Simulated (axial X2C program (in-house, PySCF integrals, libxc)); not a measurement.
Worked dissociation energy of TsCl: BP86, with spin–orbit coupling

Computed with an axial X2C code built on PySCF integrals. Two-component (2c) means X2C with spin–orbit coupling and atomic mean-field two-electron Coulomb and Gaunt terms. Basis: Ts dyall-cv3z [14s16p11d8f1g], Cl dyall-av3z [9s8p3d2f] (cores contracted in-house); Gaussian nuclei, density fitting, unrestricted open shells. Masses: Ts 294 u (mass number), Cl 34.969 u.

Molecular state: Ω = 0 (closed shell).

```
E(Ts) (2M_J = 3) : -53417.951948 hartree
E(Cl) (2M_J = 1) : -461.560236 hartree
E(TsCl) at Re    : -53879.608922 hartree
ωe               : 264.5 cm⁻¹
ωexe             : 0.901 cm⁻¹
```

Task: Work out De and D0.

Result: De = -53417.951948 + (-461.560236) − (-53879.608922) = 0.09674 hartree = 2.632 eV. The zero-point energy is ωe/2 − ωexe/4 = 132 cm⁻¹ = 0.016 eV, so D0 = 2.616 eV.

The state is one determinant whose occupation by symmetry is held fixed; it was picked as the lowest of a PBE0 search that is not exhaustive. The closed shell is kept restricted, so the energy runs too high when the bond is stretched far. Dissociation energies refer to the lowest single-determinant-based atoms at the same level and basis. The 2c atoms are single determinants rather than J levels; their spin–orbit lowering is only partly caught, and De is too large by that part. This holds for BP86. Without a current term, density functionals place determinants with orbital angular momentum somewhat too high.

Each atomic determinant is the lowest at this level and need not be a pure J level. Totals compare only within one Hamiltonian and basis.

A run of the calculation behind this (2 atoms in its input) needed 4.5 s on one thread of Intel Xeon at 2.3 GHz. The host was shared with other jobs.
